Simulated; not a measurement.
Values are calculated unless marked as measured or tabulated.
At-, configuration [Rn].

Code: a radial shooting solver on a logarithmic mesh with Libxc functionals. Model: scalar-relativistic Kohn-Sham, PBE, spin-polarised, spherical densities, point nucleus; Watson sphere of charge +1 and radius 5.1 bohr.

Energy parts (eV; the electron-nucleus part includes the sphere):
total: -622729.81
kinetic: 711424.66
electron-nucleus: -1560868.40
Hartree: 237907.74
exchange-correlation: -11193.81

Orbitals (lengths in bohr, moments of r in powers of bohr; r(max) is where P^2 peaks; r(90%) holds 90 % of the orbital's charge):
| orbital | occ. | eigenvalue (eV) | <r> | r(max) | <r^4> | r(90%) |
|---|---|---|---|---|---|---|
| 1s | 2 | -95942.33 | 0.01528 | 0.009291 | 2.946e-07 | 0.0281 |
| 2s | 2 | -17391.01 | 0.06428 | 0.05430 | 0.00004188 | 0.100 |
| 2p | 6 | -14784.96 | 0.05883 | 0.04556 | 0.00003570 | 0.0961 |
| 3s | 2 | -4241.306 | 0.1659 | 0.1532 | 0.001493 | 0.243 |
| 3p | 6 | -3502.248 | 0.1685 | 0.1542 | 0.001698 | 0.252 |
| 3d | 10 | -2784.471 | 0.1528 | 0.1257 | 0.001304 | 0.237 |
| 4s | 2 | -997.0605 | 0.3632 | 0.3433 | 0.03179 | 0.520 |
| 4p | 6 | -755.1211 | 0.3884 | 0.3636 | 0.04309 | 0.562 |
| 4d | 10 | -486.1924 | 0.4064 | 0.3684 | 0.05655 | 0.603 |
| 4f | 14 | -191.9966 | 0.4177 | 0.3276 | 0.08089 | 0.657 |
| 5s | 2 | -184.0383 | 0.7885 | 0.7359 | 0.6885 | 1.12 |
| 5p | 6 | -114.3427 | 0.8950 | 0.8197 | 1.188 | 1.28 |
| 5d | 10 | -37.1499 | 1.124 | 0.9649 | 3.429 | 1.67 |
| 6s | 2 | -17.1658 | 1.980 | 1.719 | 30.59 | 2.89 |
| 6p | 6 | -5.0454 | 2.830 | 2.223 | 159.8 | 4.36 |

The highest occupied level is 6p at -5.045 eV. The density falls to 0.001 e/bohr^3 at r = 5.04 bohr. Summed over all electrons, <r^2> = 93.23 bohr^2, which gives a Langevin (diamagnetic) susceptibility term of -73.8 x 10^-6 cm^3/mol.

The run behind this took 0.56 s on one thread (processor not recorded).
